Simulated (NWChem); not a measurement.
Species: BH2OCl3; SMILES of its parts ClB(Cl)Cl.O

```xyz
7

B      0.0404    -0.0664     0.0000
Cl    -0.8414     0.3884    -1.5315
Cl     1.7982     0.2770     0.0000
Cl    -0.8414     0.3884     1.5315
O     -0.1098    -1.7159     0.0000
H     -0.6431    -1.9271     0.7870
H     -0.6431    -1.9271    -0.7870
```
Atoms are numbered in this order, from 1.

Results from NWChem. Structure relaxed at the PBE0/def2-SVP level.

**Question.** Taking Hartree-Fock/def2-TZVPP as the yardstick, which of these has the fewest basis functions while keeping “highest occupied level (eV)” within 0.1 eV of it: Hartree-Fock/def2-SVP; Hartree-Fock/def2-SVPD; Hartree-Fock/def2-TZVP?

**Answer.** Hartree-Fock/def2-SVPD.
```csv
level,basis functions,highest occupied level (eV),relative time (rough)
Hartree-Fock/def2-SVP,92,-11.46,1
Hartree-Fock/def2-SVPD,140,-11.73,4
Hartree-Fock/def2-TZVP,185,-11.65,5
Hartree-Fock/def2-TZVPP,216,-11.66,7
```

The yardstick is one finite set, not the basis-set limit.
